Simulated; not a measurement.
Reactions of BGaH4O (`[BH2][GaH][OH]`).

Calculated with an electronic-structure code (gas phase, PBE0-D4/def2-TZVP geometries, no zero-point term in ΔE). CCSD(T)/CBS adds triple-zeta CCSD(T) − MP2 to the extrapolated MP2 energy (def2 sets, frozen cores). This one scheme is used for every species. For Br, Ga outer-core shells are correlated without core-valence functions, which leaves a few kJ/mol of doubt a bond. Scalar relativity is left out up to krypton. Each species was taken in one conformer, which may not be the lowest.

```tsv
reaction	CCSD(T)/CBS(def2) (kJ/mol)
`[BH2][GaH][OH]` + HBr → `[OH][GaH][Br]` + BH₃	?
`[BH2][GaH][OH]` + HCl → `[OH][GaH][Cl]` + BH₃	-138
`[BH2][GaH][OH]` + H₂S → `[OH][GaH][SH]` + BH₃	-107
`[BH2][GaH][OH]` + `C=C=N` → `BN=C=C` + `[OH][GaH2]`	-138
`[BH2][GaH][OH]` + `C[Si]S` → `[BH2][GaH][CH3]` + `O[Si]S`	?
`[BH2][GaH][OH]` + `N=CO` → `BN=CO` + `[OH][GaH2]`	-119
```

(1) Fill in the missing values. (Estimate.)

Largest T1 diagnostic: 0.017, for `BN=C=C`.

Results:

(1) Computed: `[BH2][GaH][OH]` + HBr → `[OH][GaH][Br]` + BH₃: -149.0 kJ/mol; `[BH2][GaH][OH]` + `C[Si]S` → `[BH2][GaH][CH3]` + `O[Si]S`: -43.7 kJ/mol.

Wall-clock times of runs on species here (2 to 9 atoms): PBE0-D4/def2-TZVP relaxation (16 runs), 0.6 to 43 s each; PBE0-D4/def2-TZVP vibrational analysis (16 runs), 1.5 s to 2 min each. They ran on 2 to 4 threads of various AMD EPYC and Arm Neoverse processors (where recorded). Some hosts were shared with other jobs. The program was a development build.
